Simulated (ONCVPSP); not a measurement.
Pseudopotential generation for lead (Pb): ONCV, LDA (Perdew-Wang 92), scalar-relativistic.

The input file (ONCVPSP 4.0.1):

```
# ATOM AND REFERENCE CONFIGURATION
# atsym  z   nc   nv     iexc    psfile
  Pb 82.00   13    2  -001012      upf
#
#   n    l    f
    1    0    2.00
    2    0    2.00
    2    1    6.00
    3    0    2.00
    3    1    6.00
    3    2   10.00
    4    0    2.00
    4    1    6.00
    4    2   10.00
    4    3   14.00
    5    0    2.00
    5    1    6.00
    5    2   10.00
    6    0    2.00
    6    1    0.50
#
# PSEUDOPOTENTIAL AND OPTIMIZATION
# lmax
    2
#
#   l,   rc,      ep,       ncon, nbas, qcut
    0    1.75    0.00    3    6    3.70
    1    2.45    0.00    4    7    3.10
    2    2.00    0.28    4    7    5.50
#
# LOCAL POTENTIAL
# lloc, lpopt,  rc(5),   dvloc0
    4    5    1.65    3.00
#
# VANDERBILT-KLEINMAN-BYLANDER PROJECTORs
# l, nproj, debl
    0    2    2.20
    1    2    3.30
    2    2    3.50
#
# MODEL CORE CHARGE
# icmod, fcfact, rcfact
    1    0.40    0.00
#
# LOG DERIVATIVE ANALYSIS
# epsh1, epsh2, depsh
   -2.00    5.00    0.02
#
# OUTPUT GRID
# rlmax, drl
    6.00    0.01
#
# TEST CONFIGURATIONS
# ncnf
    4
# nvcnf
#   n    l    f
    2
    6    0    2.00
    6    1    2.00
#
    2
    6    0    2.00
    6    1    1.00
#
    2
    6    0    2.00
    6    1    0.00
#
    2
    6    0    2.00
    6    1    1.50
#
```

Command:

```bash
oncvpsp.x < Pb.dat > Pb.out
```

The program printed (shortened: citation, most of the input echo, consistency checks and plot data are left out):

```
ONCVPSP  (Optimized Norm-Conservinng Vanderbilt PSeudopotential)
scalar-relativistic version 4.0.1

#   n    l    f        energy (Ha)
    1    0    2.00    -3.2369390E+03
    2    0    2.00    -5.7937724E+02
    2    1    6.00    -4.9714926E+02
    3    0    2.00    -1.3940834E+02
    3    1    6.00    -1.1583871E+02
    3    2   10.00    -9.1780336E+01
    4    0    2.00    -3.1881396E+01
    4    1    6.00    -2.4156610E+01
    4    2   10.00    -1.5219907E+01
    4    3   14.00    -5.3457428E+00
    5    0    2.00    -5.7557961E+00
    5    1    6.00    -3.6072566E+00
    5    2   10.00    -1.2280156E+00
    6    0    2.00    -8.6845429E-01
    6    1    0.50    -5.0474568E-01

Reference configufation results
  iterations    21
  all-electron total energy (Ha)   -2.08702232D+04

Begin loop to  construct optimized pseudo wave functions
and semi-local pseudopoentials for all angular momenta

   Wellstate for l =  0  n =  8
     eigenvalue =   1.3315
     asymptotic potential =   1.8315
     half-point radius =  4.0194

Calculating optimized projector #   1

 for l=   0

    Fraction of norm inside rc  0.268990
    Optimizing pswf for qcut=   3.71 a_B^-1,  ecut=   6.87 Ha
    Residual kinetic energy error=  6.17D-04 Ha
 ERROR pspot:  first pseudo wave function has node,          program will stop
 ERROR pspot: try changing psp parameters for this l
```

The run stopped because the optimised pseudo-wave of the first projector has a node, so the radial equation cannot be inverted for a potential.

The run took about 0.33 s on one core of a shared server CPU.
